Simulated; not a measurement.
Reactions of `[NH2][Sn][Cl]`.

Isolated molecules relaxed with PBE0-D4/def2-TZVP; ΔE leaves out vibrations. CCSD(T)/CBS is the MP2 limit (def2-TZVPP, def2-QZVPP) plus CCSD(T) − MP2 in def2-TZVPP, frozen cores. This one scheme is used for every species. DFT in def2-TZVPP. def2 core potentials past Kr. For Br, Ga, In, Sb, Sn, Te, Zr outer-core shells are correlated without core-valence functions, which leaves a few kJ/mol of doubt a bond. Scalar relativity is left out up to krypton. One conformer a species, not always the lowest.

```
                                                                                           reaction  CCSD(T)/CBS(def2) (kJ/mol)
`[NH2][Sn][Cl]` + `[CH3][Zr]([NH2])([NH2])[NH2]` → `[CH3][Sn][Cl]` + `[NH2][Zr]([NH2])([NH2])[NH2]`                         -28
                                `[NH2][Sn][Cl]` + `CS[SiH](Cl)Cl` → `C[S][Sn][Cl]` + `N[SiH](Cl)Cl`                         -54
                                  `[NH2][Sn][Cl]` + `CC(C)OB(S)Cl` → `CC(C)[O][Sn][Cl]` + `NB(S)Cl`                          -6
                `[NH2][Sn][Cl]` + `N[Si]N([SiH3])[SiH3]` → `[NH2][Sn][N]([SiH3])[SiH3]` + `N[Si]Cl`                          40
        `[NH2][Sn][Cl]` + `C[N](C)[Zr]([F])([F])[F]` → `C[N](C)[Sn][Cl]` + `[NH2][Zr]([F])([F])[F]`                          -2
          `[NH2][Sn][Cl]` + `C[O][In]([CH3])[CH](C)C` → `C[CH](C)[Sn][Cl]` + `C[O][In]([CH3])[NH2]`                           ?
                                    `[NH2][Sn][Cl]` + `C=C(F)[Te]C` → `[F][Sn][Cl]` + `C=C(N)[Te]C`                         -91
          `[NH2][Sn][Cl]` + `[OH][Ga]([OH])[O][SiH3]` → `[NH2][Sn][O][SiH3]` + `[OH][Ga]([OH])[Cl]`                           ?
                                `[NH2][Sn][Cl]` + `C[BH][SbH2]` → `[CH3][Sn][NH2]` + `Cl[BH][SbH2]`                           ?
                                    `[NH2][Sn][Cl]` + `Br[SiH2]Br` → `[NH2][Sn][Br]` + `Cl[SiH2]Br`                         -17
```

(1) Fill in the missing values. (An estimate is asked.)

Largest T1 diagnostic: 0.017, for `C[N](C)[Sn][Cl]`.

Answers

(1) The program gave: `[NH2][Sn][Cl]` + `C[O][In]([CH3])[CH](C)C` → `C[CH](C)[Sn][Cl]` + `C[O][In]([CH3])[NH2]`: +41.8 kJ/mol; `[NH2][Sn][Cl]` + `[OH][Ga]([OH])[O][SiH3]` → `[NH2][Sn][O][SiH3]` + `[OH][Ga]([OH])[Cl]`: +7.9 kJ/mol; `[NH2][Sn][Cl]` + `C[BH][SbH2]` → `[CH3][Sn][NH2]` + `Cl[BH][SbH2]`: +81.6 kJ/mol.

Wall-clock times of runs on species here (3 to 20 atoms): PBE0-D4/def2-TZVPP single point (31 runs), 1.1 to 17 s each on 2 to 8 threads, plus one NVIDIA H100 GPU for 6 of the runs; CCSD(T)/def2-QZVPP single point (4 runs), 11 s to 6.5 min each on 2 threads, plus one NVIDIA H100 GPU for 3 of the runs; CCSD(T)/def2-TZVPP single point (31 runs), 4.2 s to 24 min each on 2 to 8 threads, plus one NVIDIA H100 GPU for 12 of the runs; PBE0-D4/def2-TZVP vibrational analysis (24 runs), 23 s to 8.4 min each on 2 to 8 threads, plus one NVIDIA H100 GPU for 3 of the runs. They ran on various AMD EPYC, Arm Neoverse and Intel Xeon processors (where recorded). Some hosts and some GPUs were shared with other jobs. The program was a development build.
